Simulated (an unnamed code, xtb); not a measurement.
One start, two levels: C2H10Si3 (intended: SMILES C1C[SiH2][SiH2][SiH2]1), all coordinates scaled by 0.85.

```xyz
15

C     -0.2919    -1.2184     0.0552
C      0.8764    -0.7840     0.4358
Si     1.2363     0.5825    -0.3091
Si    -0.4253     1.4565    -0.3572
Si    -1.3880    -0.0632     0.1818
H     -0.5507    -1.9560     0.5836
H     -0.2476    -1.4933    -0.8470
H      1.5388    -1.4288     0.2465
H      0.8660    -0.6254     1.3666
H      1.6137     0.3389    -1.4752
H      2.0898     1.2352     0.3288
H     -0.7190     1.8102    -1.5192
H     -0.5007     2.3679     0.4945
H     -1.7308     0.0620     1.3768
H     -2.3673    -0.2843    -0.5620
```
Charge 0, spin multiplicity 1.

With GFN2-xTB in xtb the first stationary point (minimum) lies 482.2 kcal/mol below the start; the intended bonds are there; point group C2.

What does PBE0-D3(BJ)/def2-TZVP, restricted as run in the unnamed code give from the same start?

The same connectivity: the first stationary point (minimum) lies 349.8 kcal/mol below the start; the intended bonds are there; point group C1 by the numerical symmetry check, though the bond lengths and angles pair up as in C2 to the digits given.
Bond lengths (Å): C1–C2 1.536, C1–Si5 1.896, C1–H6 1.095, C1–H7 1.096, C2–Si3 1.896, C2–H8 1.095, C2–H9 1.096, Si3–Si4 2.346, Si3–H10 1.491, Si3–H11 1.489, Si4–Si5 2.346, Si4–H12 1.487, Si4–H13 1.487, Si5–H14 1.491 (the first ones only); angles (°): C2–C1–Si5 111.1, C2–C1–H6 111.2, C2–C1–H7 110.2, Si5–C1–H6 110.0, Si5–C1–H7 107.8, H6–C1–H7 106.2, C1–C2–Si3 111.1, C1–C2–H8 111.2, C1–C2–H9 110.2, Si3–C2–H8 110.0, Si3–C2–H9 107.8, H8–C2–H9 106.2, C2–Si3–Si4 101.0, C2–Si3–H10 109.5 (the first ones only). PBE0-D3(BJ): Another start of this set ends 12.0 kcal/mol lower at this level (C1[SiH2]C[SiH2][SiH2]1; Cs). Bonds are judged by distance (1.2 times the sum of covalent radii, 1.32 for bridging hydrogen, 1.5 where pieces are held stiffly; atoms across a flat four-ring of two O, N, S or halogen bridges, and doubly bridged s-block atoms, are not joined).
